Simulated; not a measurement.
A short molecular-dynamics run on MoN(NMe2)3 (C6H18MoN4).

```yaml
crystal:
  periodic: [false, false, false]
  atoms:
    - {symbol: Mo, position_ang: [-0.093820, 0.060716, 0.698680]}
    - {symbol: N, position_ang: [-0.309587, 0.200585, 2.331759]}
    - {symbol: N, position_ang: [1.868479, -0.046268, 0.427577]}
    - {symbol: C, position_ang: [2.437797, -0.170921, -0.907012]}
    - {symbol: C, position_ang: [2.900040, -0.017485, 1.453220]}
    - {symbol: H, position_ang: [3.118324, 0.681848, -1.145374]}
    - {symbol: H, position_ang: [1.648365, -0.189267, -1.688403]}
    - {symbol: H, position_ang: [3.032500, -1.109908, -1.015437]}
    - {symbol: H, position_ang: [2.444126, 0.079711, 2.455328]}
    - {symbol: H, position_ang: [3.515838, -0.949134, 1.433391]}
    - {symbol: H, position_ang: [3.600433, 0.838594, 1.298117]}
    - {symbol: N, position_ang: [-0.898699, 1.693672, -0.090332]}
    - {symbol: C, position_ang: [-0.897212, 1.911997, -1.529882]}
    - {symbol: C, position_ang: [-1.537497, 2.791281, 0.620556]}
    - {symbol: H, position_ang: [-1.934499, 2.008982, -1.932086]}
    - {symbol: H, position_ang: [-0.412595, 1.071234, -2.070668]}
    - {symbol: H, position_ang: [-0.346243, 2.843619, -1.804870]}
    - {symbol: H, position_ang: [-1.527581, 2.602757, 1.709547]}
    - {symbol: H, position_ang: [-1.014744, 3.758678, 0.424396]}
    - {symbol: H, position_ang: [-2.597418, 2.922540, 0.293580]}
    - {symbol: N, position_ang: [-1.039665, -1.602606, 0.174281]}
    - {symbol: C, position_ang: [-1.768857, -2.511333, 1.046121]}
    - {symbol: C, position_ang: [-1.064062, -2.049092, -1.211997]}
    - {symbol: H, position_ang: [-2.838758, -2.597520, 0.737082]}
    - {symbol: H, position_ang: [-1.733828, -2.153577, 2.091183]}
    - {symbol: H, position_ang: [-1.336136, -3.540384, 1.009346]}
    - {symbol: H, position_ang: [-0.502661, -1.356420, -1.874880]}
    - {symbol: H, position_ang: [-0.604965, -3.060738, -1.326691]}
    - {symbol: H, position_ang: [-2.107067, -2.111560, -1.606561]}
basis:
  gaussian: {orbitals: def2-SVP}
hamiltonian: {xc: {name: r2SCAN}, dispersion: d3bjatm}
md: {timestep: 1 fs, n_steps: 25, ensemble: nvt_langevin, temperature: 700, initial_velocities: maxwell_boltzmann, friction: 0.01, seed: 692}
scf: {omitted_lower_state_checks: [starts]}
```

```sh
$ dft run in.yaml --threads 2 --pin off --events-out ev --progress --plain --max-ram 32768MiB --backend cuda --devices 0, --max-vram 18GiB
```

```tsv
step	time (fs)	potential energy (eV)	kinetic (eV)	T (K)
0	0.0	-14318.1948	2.5335	676
1	1.0	-14318.0593	2.4073	642
2	2.0	-14317.7040	2.0507	547
3	3.0	-14317.3972	1.7418	465
4	4.0	-14317.2318	1.5564	415
5	5.0	-14317.0644	1.3454	359
6	6.0	-14316.8822	1.1808	315
7	7.0	-14316.8188	1.1201	299
8	8.0	-14316.9299	1.3441	359
9	9.0	-14317.1553	1.5622	417
10	10.0	-14317.3557	1.7423	465
11	11.0	-14317.4407	1.7922	478
12	12.0	-14317.4237	1.8403	491
13	13.0	-14317.3817	1.7130	457
14	14.0	-14317.3813	1.7122	457
15	15.0	-14317.3368	1.6169	431
16	16.0	-14317.1776	1.3732	366
17	17.0	-14316.9779	1.1573	309
18	18.0	-14316.8807	1.0314	275
19	19.0	-14316.9593	1.1998	320
20	20.0	-14317.1189	1.3438	358
21	21.0	-14317.2223	1.5022	401
22	22.0	-14317.1963	1.5654	418
23	23.0	-14317.0938	1.5172	405
24	24.0	-14317.0258	1.5645	417
25	25.0	-14317.0265	1.4941	399
```

Velocities are drawn at the set temperature; a run this short doesn't reach equilibrium. Under Langevin dynamics the printed temperature counts 3N degrees of freedom, so it starts below the set value.

In the def2 sets Mo takes a core potential; there is no spin–orbit coupling. The restricted singlet is unstable towards broken spin symmetry in Hartree–Fock (as tested in another run); at RKS r2SCAN-D3(BJ)-ATM/def2-SVP this wasn't settled.

Frames (Å, forces in eV/Å):

```xyz
29
time=0.0 fs
Mo   -0.094    0.061    0.699   -0.014    0.009    0.084
N    -0.310    0.201    2.332    0.080   -0.054   -0.603
N     1.868   -0.046    0.428   -0.070    0.004   -0.008
C     2.438   -0.171   -0.907   -0.060    0.002   -0.019
C     2.900   -0.017    1.453    0.031    0.003    0.070
H     3.118    0.682   -1.145   -0.157   -0.181    0.071
H     1.648   -0.189   -1.688    0.156    0.004    0.183
H     3.033   -1.110   -1.015   -0.139    0.203    0.043
H     2.444    0.080    2.455    0.098   -0.022   -0.238
H     3.516   -0.949    1.433   -0.149    0.201   -0.009
H     3.600    0.839    1.298   -0.167   -0.185    0.021
N    -0.899    1.694   -0.090    0.030   -0.055    0.028
C    -0.897    1.912   -1.530    0.027   -0.056   -0.008
C    -1.537    2.791    0.621   -0.022    0.034    0.057
H    -1.934    2.009   -1.932    0.225   -0.026    0.105
H    -0.413    1.071   -2.071   -0.100    0.174    0.135
H    -0.346    2.844   -1.805   -0.117   -0.205    0.079
H    -1.528    2.603    1.710    0.003    0.033   -0.257
H    -1.015    3.759    0.424   -0.103   -0.227    0.033
H    -2.597    2.923    0.294    0.240   -0.047    0.061
N    -1.040   -1.603    0.174    0.032    0.055   -0.002
C    -1.769   -2.511    1.046   -0.028   -0.026    0.058
C    -1.064   -2.049   -1.212    0.035    0.053   -0.006
H    -2.839   -2.598    0.737    0.243    0.034    0.055
H    -1.734   -2.154    2.091   -0.003   -0.075   -0.245
H    -1.336   -3.540    1.009   -0.083    0.237   -0.001
H    -0.503   -1.356   -1.875   -0.118   -0.140    0.163
H    -0.605   -3.061   -1.327   -0.098    0.229    0.045
H    -2.107   -2.112   -1.607    0.229    0.022    0.107
29
time=3.0 fs
Mo   -0.090    0.061    0.690    0.159   -0.712    1.203
N    -0.300    0.212    2.340    0.135   -0.150   -1.535
N     1.907   -0.075    0.411   -1.848    0.810    1.961
C     2.433   -0.139   -0.896    0.704   -1.869    0.117
C     2.905   -0.011    1.453    1.882   -1.153   -2.170
H     3.062    0.723   -1.096    0.453    0.448   -0.546
H     1.609   -0.232   -1.591   -0.326    0.233   -0.816
H     3.031   -1.113   -1.014   -0.219    1.024   -0.089
H     2.588    0.008    2.445   -1.438   -0.139    1.896
H     3.561   -0.918    1.327   -0.169    0.281    0.275
H     3.625    0.822    1.397   -0.077    0.474   -0.560
N    -0.920    1.668   -0.061   -0.373    1.575   -1.498
C    -0.880    1.934   -1.553   -1.393    1.572    2.674
C    -1.581    2.795    0.656    1.211   -0.652   -0.431
H    -1.913    2.084   -1.920    0.017   -0.349   -0.118
H    -0.409    1.134   -2.016    0.993   -1.862   -1.437
H    -0.358    2.873   -1.812    0.294   -0.015    0.262
H    -1.589    2.434    1.691    0.008    0.811    0.338
H    -1.050    3.781    0.456   -0.134   -0.883    0.569
H    -2.611    2.982    0.338   -0.460   -0.309   -0.319
N    -1.083   -1.616    0.174    1.211    1.122    0.238
C    -1.776   -2.521    1.038    0.354   -0.106   -0.625
C    -1.057   -2.042   -1.200   -0.982    0.235    0.523
H    -2.807   -2.684    0.727   -0.717    0.025   -0.352
H    -1.802   -2.056    2.005    0.108   -0.285    1.077
H    -1.294   -3.517    0.970    0.045   -0.060    0.598
H    -0.521   -1.276   -1.776    0.036   -0.305   -0.576
H    -0.680   -3.070   -1.350    0.539    0.064    0.023
H    -2.120   -2.105   -1.500   -0.012    0.176   -0.682
29
time=7.0 fs
Mo   -0.086    0.060    0.681    0.312   -1.003    1.416
N    -0.284    0.229    2.331    0.068   -0.246   -1.647
N     1.943   -0.097    0.414   -3.244    1.189    2.685
C     2.430   -0.106   -0.883   -0.604    0.498   -1.623
C     2.932   -0.019    1.436    1.059   -0.370    1.456
H     3.051    0.811   -1.125   -0.504   -0.594   -0.222
H     1.527   -0.251   -1.554    1.052    0.513   -0.062
H     3.018   -0.998   -1.017    1.001   -0.796   -0.515
H     2.623   -0.102    2.537   -0.313   -0.230   -1.591
H     3.636   -0.830    1.199    0.431   -0.357    0.462
H     3.588    0.881    1.463   -0.325    0.313   -0.581
N    -0.951    1.652   -0.040   -0.206    2.341   -1.968
C    -0.868    1.970   -1.552    0.275   -1.943    1.401
C    -1.627    2.799    0.703    0.284   -3.108   -0.073
H    -1.897    2.164   -1.890   -0.093   -0.407   -0.378
H    -0.359    1.073   -2.084   -0.999    1.302    0.496
H    -0.301    2.871   -1.814    0.403    0.200    0.408
H    -1.662    2.333    1.711    0.011    1.215    0.063
H    -1.099    3.726    0.563    0.782    0.689    0.352
H    -2.658    2.991    0.375   -0.227   -0.328   -0.325
N    -1.127   -1.625    0.178    2.106    2.034    0.201
C    -1.783   -2.532    1.024   -0.747    0.163    0.755
C    -1.054   -2.028   -1.186   -1.589   -0.538    0.306
H    -2.818   -2.766    0.675    0.078    0.078   -0.076
H    -1.882   -1.984    1.993    0.167   -1.186   -0.039
H    -1.227   -3.493    0.989   -0.141   -0.090    0.791
H    -0.545   -1.232   -1.715    0.357   -0.068   -1.017
H    -0.700   -3.075   -1.378    0.590    0.537    0.188
H    -2.121   -2.090   -1.483    0.017    0.193   -0.862
29
time=10.0 fs
Mo   -0.084    0.059    0.677    0.224   -0.853    0.883
N    -0.271    0.241    2.316   -0.020   -0.279   -1.075
N     1.947   -0.102    0.440   -2.627    0.813    0.988
C     2.423   -0.076   -0.886    0.674   -0.801   -1.058
C     2.961   -0.021    1.432    1.292    0.535    0.255
H     3.029    0.837   -1.173   -0.527   -0.425    0.160
H     1.547   -0.218   -1.549    0.354    0.314   -0.380
H     3.081   -0.979   -1.076   -0.186    0.553   -0.035
H     2.603   -0.183    2.471   -0.010   -0.125   -0.497
H     3.735   -0.766    1.136    0.070   -0.041    0.564
H     3.519    0.976    1.433   -0.543   -0.631   -0.097
N    -0.970    1.659   -0.040    0.178    1.931   -1.308
C    -0.857    1.985   -1.538    0.156   -0.338    1.286
C    -1.656    2.776    0.744    0.486   -1.258   -1.357
H    -1.880    2.205   -1.889    0.064   -0.245   -0.327
H    -0.391    1.128   -2.095   -0.577    0.374    0.326
H    -0.223    2.877   -1.817   -0.298   -0.421    0.729
H    -1.721    2.358    1.750   -0.100    0.438    0.373
H    -1.081    3.734    0.695   -0.150   -0.502    0.133
H    -2.690    2.972    0.341    0.613   -0.211    0.173
N    -1.149   -1.621    0.184    2.065    2.177    0.113
C    -1.797   -2.542    1.016   -0.151   -0.941    0.558
C    -1.068   -2.022   -1.170   -0.257    0.551   -1.254
H    -2.796   -2.805    0.591    0.064   -0.023    0.260
H    -1.916   -2.035    1.991   -0.073   -0.777    0.119
H    -1.186   -3.508    1.045   -0.682    0.653    0.464
H    -0.528   -1.222   -1.757   -0.194   -0.842    0.072
H    -0.648   -3.042   -1.373    0.283    0.395    0.272
H    -2.095   -2.060   -1.583   -0.128   -0.021   -0.340
29
time=14.0 fs
Mo   -0.084    0.056    0.672    0.086   -0.067    0.000
N    -0.255    0.259    2.292   -0.135   -0.301   -0.086
N     1.928   -0.098    0.471   -0.712    0.244   -1.583
C     2.418   -0.042   -0.907   -0.202   -1.714   -0.196
C     3.011   -0.011    1.415    0.169    0.717   -0.990
H     2.988    0.835   -1.220    0.111    0.721    0.313
H     1.564   -0.147   -1.591   -0.085    0.132   -0.290
H     3.093   -0.921   -1.177   -0.488    0.533    0.460
H     2.560   -0.286    2.350    0.364    0.010    1.157
H     3.869   -0.673    1.116   -0.514    0.127    0.333
H     3.394    1.048    1.378    0.021   -0.589    0.544
N    -0.993    1.684   -0.054    0.815    0.377    0.122
C    -0.844    2.003   -1.514   -0.765    1.902    1.943
C    -1.684    2.730    0.785    0.921   -0.177   -0.762
H    -1.844    2.225   -1.926    0.010    0.207   -0.150
H    -0.454    1.212   -2.084    0.617   -1.918   -0.693
H    -0.136    2.850   -1.764   -0.643   -0.237    0.588
H    -1.792    2.425    1.846   -0.170   -0.479   -0.580
H    -1.094    3.689    0.892   -0.305   -0.495   -0.629
H    -2.666    2.934    0.307    0.131    0.177    0.351
N    -1.158   -1.592    0.199    1.017    0.845    0.321
C    -1.818   -2.566    1.010    0.087   -0.269    0.391
C    -1.079   -2.021   -1.153    0.287    0.880   -2.193
H    -2.737   -2.862    0.479   -0.406   -0.107    0.421
H    -1.984   -2.198    2.028   -0.429    0.259    0.016
H    -1.227   -3.491    1.169    0.177   -0.087   -0.326
H    -0.504   -1.278   -1.784   -0.142   -0.365    0.481
H    -0.541   -2.982   -1.317   -0.238   -0.043    0.209
H    -2.060   -2.046   -1.734    0.419   -0.284    0.828
29
time=17.0 fs
Mo   -0.085    0.054    0.667   -0.088    0.505   -0.151
N    -0.241    0.271    2.282   -0.168   -0.323    0.230
N     1.902   -0.095    0.479    0.845    0.095   -2.435
C     2.417   -0.032   -0.932   -1.713    0.928    0.130
C     3.047    0.006    1.396   -2.683   -0.680    0.862
H     2.998    0.879   -1.230   -0.386   -0.003    0.635
H     1.565   -0.094   -1.650    0.224    0.123    0.201
H     3.057   -0.839   -1.214    0.803   -1.324    0.101
H     2.550   -0.315    2.357    1.268    0.393   -0.250
H     3.911   -0.610    1.110   -0.068   -0.227   -0.019
H     3.308    1.050    1.410    0.691    0.829    0.423
N    -1.002    1.702   -0.062    0.967   -0.573    1.035
C    -0.839    2.028   -1.481   -0.994   -1.629   -0.684
C    -1.692    2.701    0.806    0.753   -0.406    0.113
H    -1.832    2.263   -1.971    0.603    0.231    0.407
H    -0.483    1.123   -2.133   -0.362    1.083    1.350
H    -0.113    2.817   -1.679    0.192    0.594   -0.013
H    -1.856    2.417    1.886    0.021   -0.734   -1.170
H    -1.142    3.643    0.980    0.272    0.222   -0.745
H    -2.636    2.912    0.318   -0.771    0.431   -0.017
N    -1.162   -1.564    0.214    0.220   -0.213    0.193
C    -1.834   -2.586    0.998   -0.102    0.545    1.588
C    -1.079   -2.012   -1.156    0.174   -0.068   -0.594
H    -2.712   -2.895    0.420   -0.502   -0.201    0.349
H    -2.074   -2.300    2.073   -0.244    0.507   -1.281
H    -1.257   -3.491    1.248    0.619   -0.316   -0.777
H    -0.506   -1.342   -1.773    0.784    1.022   -0.348
H    -0.488   -2.941   -1.231   -0.367   -0.445   -0.078
H    -2.016   -2.062   -1.781    0.015   -0.366    0.943
29
time=21.0 fs
Mo   -0.085    0.051    0.662   -0.633    1.042    0.418
N    -0.223    0.288    2.280   -0.155   -0.373    0.037
N     1.862   -0.093    0.463    2.588    0.001   -2.083
C     2.408   -0.013   -0.957   -0.248   -0.029    0.536
C     3.054    0.021    1.378   -2.345    1.614    0.049
H     2.984    0.921   -1.169   -0.180   -0.139    0.503
H     1.595    0.009   -1.694   -0.260   -0.168   -0.095
H     3.100   -0.849   -1.252   -0.475    0.174    0.480
H     2.683   -0.315    2.345    0.215   -0.046    0.539
H     3.929   -0.564    1.090    0.122   -0.152   -0.404
H     3.274    1.138    1.458    0.301   -1.182   -0.015
N    -0.998    1.711   -0.067    0.440   -1.060    1.899
C    -0.842    2.047   -1.444   -0.182   -0.504   -0.977
C    -1.693    2.660    0.816   -0.070    0.866   -1.340
H    -1.784    2.339   -1.982    0.195    0.352    0.570
H    -0.577    1.123   -2.047    0.312    0.716    0.552
H    -0.061    2.832   -1.563   -0.230   -0.098   -0.433
H    -1.896    2.296    1.820    0.038   -0.604    0.102
H    -1.185    3.647    0.974    0.241   -0.380   -0.333
H    -2.654    2.930    0.327   -0.063   -0.060    0.217
N    -1.166   -1.538    0.238   -0.845   -1.425   -0.183
C    -1.867   -2.608    1.005    0.717   -0.454   -0.032
C    -1.065   -2.000   -1.157    2.054    0.177    0.482
H    -2.730   -2.984    0.401    0.278    0.169    0.296
H    -2.239   -2.324    1.998   -0.012    0.652   -0.110
H    -1.219   -3.528    1.257   -0.367    1.020   -0.719
H    -0.436   -1.318   -1.782   -0.236   -0.007    0.317
H    -0.474   -2.947   -1.132   -0.433    0.019   -0.398
H    -1.986   -2.131   -1.722   -0.767   -0.121    0.125
29
time=25.0 fs
Mo   -0.087    0.046    0.660   -1.010    1.271    1.351
N    -0.211    0.305    2.288   -0.104   -0.493   -0.582
N     1.840   -0.084    0.426    2.545   -0.033   -0.762
C     2.398    0.009   -0.970   -0.365   -0.764    0.536
C     3.025    0.047    1.366   -0.591   -0.406   -0.157
H     2.970    0.931   -1.054    0.442    0.477   -0.006
H     1.594    0.132   -1.749    0.446   -0.555    0.484
H     3.130   -0.851   -1.194   -1.096    0.814    0.063
H     2.842   -0.343    2.391   -0.519    0.171   -0.427
H     3.930   -0.551    1.020   -0.874    0.695   -0.105
H     3.275    1.127    1.475    0.197   -0.377   -0.164
N    -0.980    1.719   -0.055    0.032   -1.573    2.033
C    -0.855    2.068   -1.403    0.333    2.510    0.256
C    -1.693    2.626    0.804   -0.661    1.038   -0.398
H    -1.755    2.453   -1.895   -0.624    0.312    0.166
H    -0.637    1.211   -1.944    1.068   -1.972   -1.683
H    -0.062    2.859   -1.507   -0.232   -0.339   -0.495
H    -1.916    2.140    1.768    0.251    0.390   -0.048
H    -1.181    3.624    0.919    0.075   -0.578    0.277
H    -2.681    2.942    0.358    0.338   -0.458    0.055
N    -1.180   -1.526    0.261   -0.882   -1.752   -0.764
C    -1.901   -2.631    1.018    0.001    1.738   -1.107
C    -1.024   -1.986   -1.156    0.032   -0.186    0.933
H    -2.703   -3.077    0.392    0.097    0.316   -0.216
H    -2.443   -2.212    1.885    0.688   -0.241    0.196
H    -1.214   -3.462    1.191    0.277   -0.147    0.668
H    -0.389   -1.264   -1.764   -0.762   -0.681    0.359
H    -0.491   -2.965   -1.078    0.020    0.272   -0.587
H    -2.037   -2.211   -1.621    0.879    0.551    0.125
```

Run time 2.1 min (2 threads of AMD EPYC 7R13 on a shared host and a share (18 GiB) of an NVIDIA H100 80GB HBM3), peak host memory 0.97 GiB.
